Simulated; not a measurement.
Values are calculated unless marked as measured or tabulated.
The uranium ion U3+, configuration [Hg] 5f3 6p5 7p1 (not the ground configuration). Level of theory: Dirac Kohn-Sham, BLYP, spin-unpolarised, spherical densities, point nucleus; open shells fill j = l - 1/2 first (a radial shooting solver on a logarithmic mesh with Libxc functionals).

X-ray form factor f0, the Fourier transform of the density (f0(0) = 89):

sin(theta)/lambda (1/angstrom),f0 (electrons)
0.05,87.903
0.1,85.041
0.15,81.236
0.2,77.077
0.25,72.866
0.3,68.791
0.4,61.482
0.5,55.384
0.6,50.221
0.8,41.857
1,35.458
1.25,29.266
1.5,24.362
2,17.735

The calculation behind this needed 0.31 s on one thread (processor not recorded).
